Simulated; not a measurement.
The bohrium ion Bh2+, configuration [Rn] 5f14 6d4 7s1.

All-electron calculation, Dirac Kohn-Sham, PBE, spin-unpolarised, spherical densities, point nucleus; open shells fill j = l - 1/2 first. Program: a radial shooting solver on a logarithmic mesh with Libxc functionals.

Energy parts (Ry):
| part | energy |
|---|---|
| total | -83768.9088 |
| kinetic | 115771.0384 |
| electron-nucleus | -228421.5587 |
| Hartree | 30165.3917 |
| exchange-correlation | -1283.7802 |

Orbitals (lengths in bohr, moments of r in powers of bohr):
orbital	occ.	eigenvalue (Ry)	<r>	<1/r>	<r^2>	small-component weight
1s1/2	2	-12508.29	0.01063	169.7	0.0001634	1.85e-01
2s1/2	2	-2486.913	0.04373	44.62	0.002345	4.51e-02
2p1/2	2	-2405.969	0.03450	44.30	0.001551	4.52e-02
2p3/2	4	-1787.072	0.04706	27.21	0.002705	3.52e-02
3s1/2	2	-657.7713	0.1153	15.74	0.01541	1.58e-02
3p1/2	2	-621.7114	0.1074	15.57	0.01362	1.57e-02
3p3/2	4	-473.5667	0.1297	11.02	0.01962	1.27e-02
3d3/2	4	-421.4639	0.1109	10.92	0.01444	1.26e-02
3d5/2	6	-394.8473	0.1171	10.19	0.01597	1.20e-02
4s1/2	2	-183.3959	0.2480	6.704	0.06965	6.04e-03
4p1/2	2	-166.6119	0.2445	6.564	0.06829	5.93e-03
4p3/2	4	-125.1961	0.2860	5.014	0.09296	4.79e-03
4d3/2	4	-100.2200	0.2781	4.845	0.08908	4.56e-03
4d5/2	6	-93.25075	0.2894	4.584	0.09626	4.32e-03
4f5/2	6	-60.38307	0.2696	4.362	0.08409	3.97e-03
4f7/2	8	-58.37429	0.2749	4.264	0.08730	3.86e-03
5s1/2	2	-45.92934	0.4960	3.070	0.2754	2.21e-03
5p1/2	2	-38.76781	0.5077	2.946	0.2899	2.09e-03
5p3/2	4	-27.38800	0.5921	2.345	0.3936	1.64e-03
5d3/2	4	-17.28624	0.6346	2.134	0.4570	1.40e-03
5d5/2	6	-15.64596	0.6614	2.026	0.4963	1.31e-03
6s1/2	2	-8.46516	1.052	1.314	1.236	5.92e-04
6p1/2	2	-6.12600	1.146	1.189	1.472	4.97e-04
6p3/2	4	-4.08025	1.397	0.9311	2.190	3.33e-04
5f5/2	6	-4.07972	0.8217	1.595	0.7967	8.55e-04
5f7/2	8	-3.77984	0.8438	1.551	0.8416	8.17e-04
7s1/2	1	-1.65599	2.590	0.4919	7.486	9.70e-05
6d3/2	4	-1.63052	1.923	0.6652	4.254	1.69e-04
6d5/2	0	-1.48761	2.046	0.6215	4.818	1.48e-04
7p1/2	0	-1.17539	3.062	0.4115	10.50	6.82e-05
7p3/2	0	-0.93627	3.666	0.3396	14.99	4.92e-05

The highest occupied level is 6d3/2 at -22.184 eV. Summed over all electrons, <r^2> = 60.80 bohr^2, which gives a Langevin (diamagnetic) susceptibility term of -48.2 x 10^-6 cm^3/mol.

The calculation behind this needed 0.33 s (wall time) on one thread (processor not recorded).
